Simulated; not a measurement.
CH5BClFOSi (`OC(F)B([SiH3])Cl`), relaxed with RKS PBE-D4/def2-SVP from a rough embedded geometry. The force threshold is 0.03 eV/Å; the program also tests the step.

The species carries charge 0 and has multiplicity 1.

Start:

```xyz
11

O    -2.000   -0.056   -0.026
C    -0.955   -0.178    0.994
F    -0.762   -1.524    1.339
B     0.416    0.494    0.387
Si    1.219   -0.310   -1.160
Cl    1.233    1.854    1.285
H    -2.293    0.879    0.034
H    -1.234    0.406    1.907
H     0.446   -1.446   -1.696
H     1.341    0.713   -2.220
H     2.589   -0.829   -0.847
```

```tsv
step	energy (eV)	largest force (eV/Å)	largest move (Å)
1	-26931.0447	1.750	0.000
2	-26931.3218	1.804	0.153
3	-26931.4111	0.848	0.066
4	-26931.4678	0.478	0.100
5	-26931.4950	0.549	0.086
6	-26931.5107	0.556	0.073
7	-26931.5190	0.193	0.055
8	-26931.5283	0.243	0.086
9	-26931.5377	0.412	0.145
10	-26931.5465	0.512	0.192
11	-26931.5627	0.513	0.065
12	-26931.5701	0.177	0.044
13	-26931.5738	0.106	0.054
14	-26931.5763	0.080	0.046
15	-26931.5808	0.229	0.145
16	-26931.5830	0.155	0.032
17	-26931.5849	0.052	0.056
18	-26931.5858	0.053	0.059
19	-26931.5859	0.092	0.035
20	-26931.5862	0.016	0.011
```

End:

```xyz
11

O    -1.838    0.168   -0.118
C    -0.971    0.136    0.954
F    -0.778   -1.200    1.423
B     0.503    0.495    0.463
Si    1.259   -0.343   -1.219
Cl    1.485    1.571    1.446
H    -2.754    0.061    0.205
H    -1.351    0.703    1.837
H     0.387   -1.418   -1.802
H     1.435    0.744   -2.253
H     2.624   -0.917   -0.937
```

Hardware: 4 threads of an Arm Neoverse V1 on a shared host. Wall time 40 s, peak host memory 0.22 GiB.
